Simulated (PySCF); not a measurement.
Ground-state electric properties of a mixed set of molecules.

All values: CAM-B3LYP/def2-SVPD (PySCF) at PBE0-D3(BJ)/def2-SVP geometries, gas phase, one conformer each. Core orbitals are frozen in the response; Δα² is half the sum of the squared differences of the principal polarisabilities. Atoms past krypton carry effective core potentials. The calculation is non-relativistic apart from the core potentials, for germanium and arsenic too.

Question: Rank by polarisability anisotropy Δα, highest first.
A. In(AsMe3)H3 (`[H][In]([H])([H])<-[As](C)(C)C`)
B. `[CH3:1][O:2][C:3](=[O:4])[GeH3:5]` with C1–O2–C3–O4 0°
C. `FC(F)(F)c1ccsc1`
D. `[BH:1]1[S:2][CH2:3][CH2:4][S:5]1` with S5–B1–S2–C3 -10°, B1–S2–C3–C4 30°, S2–C3–C4–S5 -41°, C3–C4–S5–B1 31°
E. `[BH2:1][O:2][C@H:3]([CH3:4])[CH2:5][F:6]` with H–B1–O2–C3 0° and 180°, B1–O2–C3–C4 -115°, O2–C3–C5–F6 -179°
F. `[CH2:1]1[CH2:2][O:3][GeH2:4][O:5]1` with O5–C1–C2–O3 -40°, C1–C2–O3–Ge4 30°, C2–O3–Ge4–O5 -12°, O3–Ge4–O5–C1 -12°

Answer: C (5.30 Å³), D (3.77 Å³), B (3.23 Å³), A (2.44 Å³), F (2.18 Å³), E (1.93 Å³).

Question: Rank by mean static polarisability, lowest first.
A. `CO[C](=O)[GeH3]`
B. `[H][In]([H])([H])<-[As](C)(C)C`
C. `[C@@H](OB)(C)CF`
D. `FC(F)(F)C1=CSC=C1`

Answer: C (8.53 Å³), A (9.57 Å³), D (11.17 Å³), B (17.25 Å³).

Question: Rank by dipole moment, lowest first.
A. `[BH:1]1[S:2][CH2:3][CH2:4][S:5]1` with S5–B1–S2–C3 -10°, B1–S2–C3–C4 30°, S2–C3–C4–S5 -41°, C3–C4–S5–B1 31°
B. `[CH3:1][O:2][C:3](=[O:4])[GeH3:5]` with C1–O2–C3–O4 0°
C. `[BH2:1][O:2][C@H:3]([CH3:4])[CH2:5][F:6]` with H–B1–O2–C3 0° and 180°, B1–O2–C3–C4 -115°, O2–C3–C5–F6 -179°
D. `[CH2:1]1[CH2:2][O:3][GeH2:4][O:5]1` with O5–C1–C2–O3 -40°, C1–C2–O3–Ge4 30°, C2–O3–Ge4–O5 -12°, O3–Ge4–O5–C1 -12°
E. `FC(F)(F)c1ccsc1`
F. `[H][In]([H])([H])<-[As](C)(C)C` (In(AsMe3)H3)

Answer: D (0.05 D), C (0.37 D), B (1.83 D), A (2.28 D), E (2.48 D), F (5.37 D).

All values together:

```csv
SMILES,formula,μ (D),HOMO (eV),LUMO (eV),α (Å³),Δα (Å³),electrons,α per electron (Å³),ΔSCF removal energy (eV)
C1C[O][GeH2][O]1,C2H6GeO2,0.05,-9.26,0.77,8.54,2.18,66,0.129,10.15
[H][In]([H])([H])<-[As](C)(C)C,C3H12AsIn,5.37,-8.61,0.67,17.25,2.44,112,0.154,–
BO[C@H](C)CF,C3H8BFO,0.37,-10.28,0.43,8.53,1.93,48,0.178,–
B1SCCS1,C2H5BS2,2.28,-8.23,0.29,11.14,3.77,54,0.206,9.08
FC(F)(F)c1ccsc1,C5H3F3S,2.48,-8.84,0.02,11.17,5.30,76,0.147,9.58
CO[C](=O)[GeH3],C2H6GeO2,1.83,-9.23,0.62,9.57,3.23,66,0.145,–
```

Conformers: `[CH2:1]1[CH2:2][O:3][GeH2:4][O:5]1` with O5–C1–C2–O3 -40°, C1–C2–O3–Ge4 30°, C2–O3–Ge4–O5 -12°, O3–Ge4–O5–C1 -12°; `[BH2:1][O:2][C@H:3]([CH3:4])[CH2:5][F:6]` with H–B1–O2–C3 0° and 180°, B1–O2–C3–C4 -115°, O2–C3–C5–F6 -179°; `[BH:1]1[S:2][CH2:3][CH2:4][S:5]1` with S5–B1–S2–C3 -10°, B1–S2–C3–C4 30°, S2–C3–C4–S5 -41°, C3–C4–S5–B1 31°; `[CH3:1][O:2][C:3](=[O:4])[GeH3:5]` with C1–O2–C3–O4 0°.

A dash marks a removal energy that wasn't run or isn't settled.

Question: How closely does the mean polarisability follow the number of electrons in this set?

Answer: The correlation coefficient is 0.89; α per electron runs from 0.129 to 0.206 Å³.

Timing: 6 timed runs behind this (TDDFT CAM-B3LYP/def2-SVPD; inputs of 10 to 17 atoms) needed 27 s to 2.6 min of wall time each (median 67 s), on one thread of Arm Neoverse V1 (where recorded). Some hosts were shared with other jobs, which can slow a run.
